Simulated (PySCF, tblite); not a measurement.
Isomers of C7H10OSi. Calculated harmonic vibrations of the isolated species, GFN2-xTB (tblite), most abundant isotopes, no scaling. Against measured fundamentals such values can be off by several per cent, at times by over 20. Modes of hydrogen on silicon can be 10 to 20 % off. One conformer each.

Electronic energies: PBE0/pcSseg-1 single points on the GFN2-xTB geometries (PySCF, gas phase).

```csv
SMILES,"electronic energy, lowest = 0 (kJ/mol)"
CO[SiH2]c1ccccc1,0.0
C=CO/C=C1/C[SiH2]C1=C,335.8
C=C1C=C([SiH2]C)C=CO1,182.0
```

Q: How do GFN2-xTB zero-point energies change the relative energies?

A: 
```json
{"SMILES": "CO[SiH2]c1ccccc1", "ZPE (kJ/mol)": "381.9", "of it from modes above 1550 cm⁻¹": "190.4", "electronic (kJ/mol)": "0.0", "with ZPE, lowest = 0 (kJ/mol)": "0.0", "lowest mode (cm⁻¹)": "36", "rings": "1"}
{"SMILES": "C=C1C=C([SiH2]C)C=CO1", "ZPE (kJ/mol)": "375.3", "of it from modes above 1550 cm⁻¹": "203.2", "electronic (kJ/mol)": "182.0", "with ZPE, lowest = 0 (kJ/mol)": "175.4", "lowest mode (cm⁻¹)": "16", "rings": "1"}
{"SMILES": "C=CO/C=C1/C[SiH2]C1=C", "ZPE (kJ/mol)": "371.9", "of it from modes above 1550 cm⁻¹": "203.5", "electronic (kJ/mol)": "335.8", "with ZPE, lowest = 0 (kJ/mol)": "325.8", "lowest mode (cm⁻¹)": "40", "rings": "1"}
```

The zero-point energies span 10.0 kJ/mol, from `C=CO/C=C1/C[SiH2]C1=C` to `CO[SiH2]c1ccccc1`. The order is unchanged.

Q: And how do the electronic energies of GFN2-xTB itself compare?

A: `CO[SiH2]c1ccccc1` 0.0; `C=C1C=C([SiH2]C)C=CO1` 219.3; `C=CO/C=C1/C[SiH2]C1=C` 351.0 kJ/mol, lowest = 0. Against the energies above, taken from the same isomer `CO[SiH2]c1ccccc1`, the largest difference is 37.3 kJ/mol.

Wall time of the runs with 19 atoms in the input: PBE0/pcSseg-1 NMR shielding in PySCF (3 runs), 77 to 83 s each. They ran on one thread of Arm Neoverse N1. The times give a sense of scale. The hosts were shared with other jobs, which can slow a run.
